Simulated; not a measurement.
Reaction (formal exchange of groups at the Si–C bond): `[NH2][Al]([Cl])[CH2][SiH3]` + `F[SiH]([SiH3])Cl` → `F[SiH](Cl)[SiH2][SiH3]` + `[CH3][Al]([NH2])[Cl]`

Program: an electronic-structure code. Geometries: PBE0-D4/def2-TZVP. ΔE: electronic, gas phase. CCSD(T)/CBS is the MP2 limit (def2-TZVPP, def2-QZVPP) plus CCSD(T) − MP2 in def2-TZVPP, frozen cores. Functionals use def2-TZVPP. B3LYP here is the variant with VWN-RPA as its local correlation; programs differ in this. Each species was taken in one conformer, which may not be the lowest.

| level | ΔE (eV) |
| --- | --- |
| B3LYP-D4 | -0.03 |
| B2PLYP | 0.00 |

**Question.** What does CCSD(T)/CBS give? (Estimate.)

**Answer.** Computed: 0.00 eV. The listed levels differ from it by -0.03, 0.00 eV.

Largest T1 diagnostic among the species: 0.012.

From PBE to PBE0 (25 % exact exchange), in def2-TZVPP and without D4, ΔE moves by +0.04 eV.

CCSD(T)/CBS has its own doubt, a few kJ/mol and more with outer-core shells, so smaller differences from it don't rank the levels.

Wall-clock times of runs on species here: PBE0-D4/def2-TZVP vibrational analysis (2 runs), 2.3 to 2.4 min each. They ran on 2 threads (processor not recorded). Development build of the program.
